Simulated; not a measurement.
Pm II, configuration [Kr] 4d10 4f5 5s1.75 5p6 6s1.25 (fractional occupations, a model configuration).

Method: scalar-relativistic Kohn-Sham, PBE, spin-polarised, spherical densities, finite nucleus; open shells are filled with parallel spins first (spin-orbit coupling, left out, can overturn this in heavy ions); Fermi nuclear charge, rms radius 4.962 fm; computed with a radial shooting solver on a logarithmic mesh with Libxc functionals.

Energy parts (hartree):
total: -10019.5630
kinetic: 10685.6294
electron-nucleus: -24346.7602
Hartree: 3870.1885
exchange-correlation: -228.6208

Orbitals (lengths in bohr, moments of r in powers of bohr; r(max) is where P^2 peaks; r(90%) holds 90 % of the orbital's charge):
orbital  occ.  eigenvalue (hartree)   r(max)  r(90%)
1s up       1             -1654.628  0.01479  0.0419
1s down     1             -1654.626  0.01479  0.0419
2s up       1             -269.2360  0.08380   0.153
2s down     1             -269.2347  0.08380   0.153
2p up       3             -240.4779  0.06762   0.142
2p down     3             -240.4768  0.06762   0.142
3s up       1             -58.92481   0.2386   0.382
3s down     1             -58.87086   0.2386   0.382
3p up       3             -49.89273   0.2338   0.387
3p down     3             -49.83903   0.2337   0.387
3d up       5             -37.50447   0.1918   0.369
3d down     5             -37.46294   0.1917   0.368
4s up       1             -11.97590   0.5521   0.852
4s down     1             -11.83509   0.5519   0.851
4p up       3              -9.01344   0.5763   0.914
4p down     3              -8.87184   0.5760   0.913
4d up       5              -4.82853   0.6029    1.04
4d down     5              -4.68558   0.6024    1.04
4f up       5              -0.39146   0.6371    1.78
4f down     0              -0.26398   0.6386    1.95
5s up       1              -1.84202    1.284    2.06
5s down  0.75              -1.74568    1.296    2.09
5p up       3              -1.12389    1.454    2.44
5p down     3              -1.04809    1.474    2.49
6s up       1              -0.33176    3.418    5.56
6s down  0.25              -0.30162    3.480    5.70

The highest occupied level is 6s down at -8.207 eV. The spin density at the nucleus is 76.00 e/bohr^3 (1s 0.27, 2s -0.30, 3s -8.20, 4s -0.16, 5s 63.82, 6s 20.56). The density falls to 0.001 e/bohr^3 at r = 4.70 bohr. The electron density at the nucleus is 5.138e+05 e/bohr^3 (large components only). Summed over all electrons, <r^2> = 61.67 bohr^2, which gives a Langevin (diamagnetic) susceptibility term of -48.8 x 10^-6 cm^3/mol. Spin moment in Bohr magnetons: 6.

Run on one thread of a shared host, so times are rough (Intel(R) Xeon(R) Platinum 8259CL CPU @ 2.50GHz): 0.63 s of CPU time, 0.63 s wall, 15 iterations on 2360 mesh points.
